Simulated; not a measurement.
All-electron atom: the californium ion Cf5+ in [Rn] 5f7 (the NIST ground configuration).

Method: scalar-relativistic Kohn-Sham, PBE, spin-unpolarised, spherical densities, finite nucleus; Fermi nuclear charge, rms radius 5.84 fm (estimated from 0.836 A^(1/3) + 0.57 fm); computed with a radial shooting solver on a logarithmic mesh with Libxc functionals.

Energy parts (hartree):
total: -32907.7036
kinetic: 39779.8326
electron-nucleus: -84073.1090
Hartree: 11912.9389
exchange-correlation: -527.3662

Orbitals (lengths in bohr, moments of r in powers of bohr):
| orbital | occ. | eigenvalue (hartree) | <1/r> | <r> |
|---|---|---|---|---|
| 1s | 2 | -4981.462 | 138.0 | 0.01240 |
| 2s | 2 | -956.7585 | 32.58 | 0.05199 |
| 2p | 6 | -776.6959 | 26.21 | 0.04935 |
| 3s | 2 | -248.2447 | 11.93 | 0.1343 |
| 3p | 6 | -198.9771 | 10.17 | 0.1400 |
| 3d | 10 | -160.2440 | 9.355 | 0.1278 |
| 4s | 2 | -67.33117 | 5.229 | 0.2889 |
| 4p | 6 | -51.27287 | 4.521 | 0.3139 |
| 4d | 10 | -36.52487 | 4.081 | 0.3246 |
| 4f | 14 | -21.42513 | 3.743 | 0.3155 |
| 5s | 2 | -17.21714 | 2.411 | 0.5887 |
| 5p | 6 | -12.08918 | 2.061 | 0.6650 |
| 5d | 10 | -7.06860 | 1.736 | 0.7663 |
| 6s | 2 | -4.27244 | 1.062 | 1.252 |
| 6p | 6 | -2.95547 | 0.8594 | 1.509 |
| 5f | 7 | -2.43674 | 1.249 | 1.043 |

The highest occupied level is 5f at -66.307 eV. The density falls to 0.001 e/bohr^3 at r = 3.10 bohr.

Cost: the calculation behind this took 0.15 s of wall time on one thread (processor not recorded).
